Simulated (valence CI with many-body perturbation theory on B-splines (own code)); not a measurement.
# At54+: electric-dipole lines

Level of theory: valence CI with perturbative core correlation (CI+MBPT): three valence electrons over a frozen Dirac-Fock core [Ar] 3d10, radial functions for each j: 11 s, 11 p, 9 d, 7 f, 5 g, 2 h, 1 i, with the one-electron correlation potential Σ1 (screened to all orders), the two-electron term Σ2, the three-electron term Σ3, Breit, model QED; selected single and double excitations, second order for the rest (own B-spline code, finite nucleus).

The last digits are not significant, and no measured levels were compared; by estimate large intervals hold to a few tenths of a per cent, small ones and those within an open d or f shell to about a per cent.

Lines 201 to 250 of 277 in falling wavelength, among levels below 68.589 Ry, chosen from the strongest by gf and those to the six lowest levels. Wavelengths and rates use the calculated energies. Electric multipoles are in the length gauge, E1 and E2 with the static RPA response of the core. Weak lines are less certain than strong ones. Lines between different terms over intervals too small for the method are left out, as are lines whose strength nearly cancels. The highest levels of a list are the least certain.

Levels are named by their leading jj configuration (3d3/2^4 stands for four electrons in 3d with j = 3/2), which in mixed levels can hold well under half, so a name can repeat and another be missing. Letters in brackets count levels of one name in rising energy.

| λ vac (nm) | Upper | Lower | A (s⁻¹) | S (a.u.) |
| --- | --- | --- | --- | --- |
| 3.042 | (4s^2 4d3/2) J=3/2 | (4s^2 4p1/2) J=1/2 | 3.22e+12 | 1.79e-01 |
| 3.038 | (4s 4p3/2 4d3/2) J=3/2 [a] | (4s 4p1/2 4p3/2) J=3/2 [a] | 1.98e+12 | 1.10e-01 |
| 3.037 | (4s 4p3/2 4d3/2) J=1/2 [b] | (4s 4p1/2 4p3/2) J=1/2 | 2.39e+12 | 6.61e-02 |
| 3.037 | (4s 4p3/2 4d3/2) J=1/2 [a] | (4s 4p1/2 4p3/2) J=3/2 [a] | 2.19e+12 | 6.07e-02 |
| 3.036 | (4s 4p3/2 4d3/2) J=5/2 [a] | (4s 4p1/2 4p3/2) J=3/2 [a] | 1.09e+12 | 9.01e-02 |
| 3.034 | (4s 4p1/2 4d3/2) J=3/2 [b] | (4s 4p1/2^2) J=1/2 | 3.48e+12 | 1.92e-01 |
| 3.020 | (4s 4p3/2 4d3/2) J=1/2 [b] | (4s 4p1/2 4p3/2) J=3/2 [b] | 1.59e+11 | 4.32e-03 |
| 3.016 | (4s 4p3/2 4d3/2) J=5/2 [b] | (4s 4p1/2 4p3/2) J=3/2 [b] | 1.91e+12 | 1.55e-01 |
| 2.998 | (4s 4d3/2^2) J=5/2 | (4s 4p1/2 4d3/2) J=5/2 | 2.27e+12 | 1.81e-01 |
| 2.979 | (4s 4d3/2^2) J=3/2 | (4s 4p1/2 4d3/2) J=3/2 [a] | 2.27e+12 | 1.18e-01 |
| 2.977 | (4s 4p3/2 4d3/2) J=3/2 [b] | (4s 4p1/2 4p3/2) J=5/2 | 6.02e+09 | 3.14e-04 |
| 2.914 | (4s 4p3/2 4d3/2) J=5/2 [b] | (4s 4p1/2 4p3/2) J=5/2 | 4.93e+10 | 3.61e-03 |
| 2.904 | (4s 4p3/2 4d3/2) J=3/2 [b] | (4s 4p1/2 4p3/2) J=3/2 [a] | 1.55e+10 | 7.50e-04 |
| 2.903 | (4s 4p3/2 4d5/2) J=5/2 [a] | (4s 4p1/2 4p3/2) J=3/2 [b] | 1.31e+10 | 9.48e-04 |
| 2.853 | (4s 4p3/2 4d5/2) J=3/2 [a] | (4s 4p1/2 4p3/2) J=3/2 [b] | 1.08e+11 | 4.96e-03 |
| 2.847 | (4s 4p3/2 4d3/2) J=1/2 [b] | (4s 4p1/2 4p3/2) J=3/2 [a] | 9.26e+07 | 2.11e-06 |
| 2.843 | (4s 4p3/2 4d3/2) J=5/2 [b] | (4s 4p1/2 4p3/2) J=3/2 [a] | 2.45e+09 | 1.67e-04 |
| 2.808 | (4s 4p3/2 4d5/2) J=5/2 [a] | (4s 4p1/2 4p3/2) J=5/2 | 2.70e+10 | 1.77e-03 |
| 2.767 | (4p1/2^2 4d3/2) J=3/2 | (4s^2 4p3/2) J=3/2 | 9.09e+07 | 3.80e-06 |
| 2.764 | (4s 4p3/2 4d5/2) J=7/2 [a] | (4s 4p1/2 4p3/2) J=5/2 | 1.72e+11 | 1.43e-02 |
| 2.762 | (4s 4p3/2 4d5/2) J=3/2 [a] | (4s 4p1/2 4p3/2) J=5/2 | 5.14e+08 | 2.14e-05 |
| 2.761 | (4s 4p3/2 4d5/2) J=1/2 | (4s 4p1/2 4p3/2) J=3/2 [b] | 6.65e+10 | 1.38e-03 |
| 2.752 | (4s 4p1/2 4d5/2) J=3/2 | (4s 4p1/2^2) J=1/2 | 2.23e+11 | 9.15e-03 |
| 2.743 | (4s 4p3/2 4d5/2) J=5/2 [a] | (4s 4p1/2 4p3/2) J=3/2 [a] | 3.93e+08 | 2.40e-05 |
| 2.733 | (4s 4p3/2 4d5/2) J=3/2 [b] | (4s 4p1/2 4p3/2) J=3/2 [b] | 1.14e+08 | 4.58e-06 |
| 2.708 | (4s 4p3/2 4d5/2) J=5/2 [b] | (4s 4p1/2 4p3/2) J=3/2 [b] | 1.32e+10 | 7.75e-04 |
| 2.703 | (4s 4p3/2 4d5/2) J=7/2 [b] | (4s 4p1/2 4p3/2) J=5/2 | 1.56e+08 | 1.22e-05 |
| 2.698 | (4s 4p3/2 4d5/2) J=3/2 [a] | (4s 4p1/2 4p3/2) J=3/2 [a] | 2.16e+10 | 8.36e-04 |
| 2.648 | (4s 4p3/2 4d5/2) J=3/2 [b] | (4s 4p1/2 4p3/2) J=5/2 | 1.31e+10 | 4.80e-04 |
| 2.625 | (4s 4p3/2 4d5/2) J=5/2 [b] | (4s 4p1/2 4p3/2) J=5/2 | 2.49e+10 | 1.34e-03 |
| 2.616 | (4s 4p3/2 4d5/2) J=1/2 | (4s 4p1/2 4p3/2) J=3/2 [a] | 3.87e+09 | 6.84e-05 |
| 2.590 | (4s 4p3/2 4d5/2) J=3/2 [b] | (4s 4p1/2 4p3/2) J=3/2 [a] | 5.58e+09 | 1.91e-04 |
| 2.568 | (4s 4p3/2 4d5/2) J=5/2 [b] | (4s 4p1/2 4p3/2) J=3/2 [a] | 2.02e+10 | 1.01e-03 |
| 2.485 | (4p1/2^2 4d5/2) J=5/2 | (4s^2 4p3/2) J=3/2 | 2.62e+07 | 1.19e-06 |
| 2.287 | (4p1/2 4p3/2^2) J=3/2 | (4s 4p1/2^2) J=1/2 | 3.50e+09 | 8.25e-05 |
| 2.268 | (4p3/2^3) J=3/2 | (4s 4p1/2 4p3/2) J=3/2 [b] | 2.58e+07 | 5.95e-07 |
| 2.259 | (4s 4p3/2^2) J=1/2 | (4s^2 4p1/2) J=1/2 | 6.99e+09 | 7.96e-05 |
| 2.243 | (4p1/2 4p3/2^2) J=1/2 | (4s 4p1/2^2) J=1/2 | 5.93e+09 | 6.60e-05 |
| 2.243 | (4s 4p3/2^2) J=3/2 | (4s^2 4p1/2) J=1/2 | 2.23e+08 | 4.97e-06 |
| 2.210 | (4p3/2^3) J=3/2 | (4s 4p1/2 4p3/2) J=5/2 | 3.94e+09 | 8.40e-05 |
| 2.209 | (4s 4p1/2 4f5/2) J=5/2 [a] | (4s^2 4p3/2) J=3/2 | 4.63e+07 | 1.48e-06 |
| 2.169 | (4p1/2^2 4f5/2) J=5/2 | (4s 4p1/2 4p3/2) J=3/2 [b] | 8.33e+08 | 2.52e-05 |
| 2.159 | (4s 4p1/2 4f5/2) J=5/2 [b] | (4s^2 4p3/2) J=3/2 | 4.60e+08 | 1.37e-05 |
| 2.156 | (4s 4p1/2 4f5/2) J=3/2 | (4s^2 4p3/2) J=3/2 | 1.01e+09 | 1.99e-05 |
| 2.116 | (4p1/2^2 4f5/2) J=5/2 | (4s 4p1/2 4p3/2) J=5/2 | 4.02e+08 | 1.13e-05 |
| 2.106 | (4s 4p1/2 4f7/2) J=5/2 | (4s^2 4p3/2) J=3/2 | 2.88e+08 | 7.98e-06 |
| 2.078 | (4p1/2^2 4f5/2) J=5/2 | (4s 4p1/2 4p3/2) J=3/2 [a] | 2.34e+07 | 6.23e-07 |
| 2.076 | (4s 4p3/2 4d3/2) J=3/2 [a] | (4s 4p1/2^2) J=1/2 | 2.79e+08 | 4.93e-06 |
| 2.076 | (4s 4p3/2 4d3/2) J=1/2 [a] | (4s 4p1/2^2) J=1/2 | 9.96e+07 | 8.79e-07 |
| 2.064 | (4p1/2^2 4f7/2) J=7/2 | (4s 4p1/2 4p3/2) J=5/2 | 4.23e+08 | 1.47e-05 |

The run behind this took 1.8 min on one thread of Intel Xeon Platinum 8488C (Sapphire Rapids). The host was shared with other jobs.
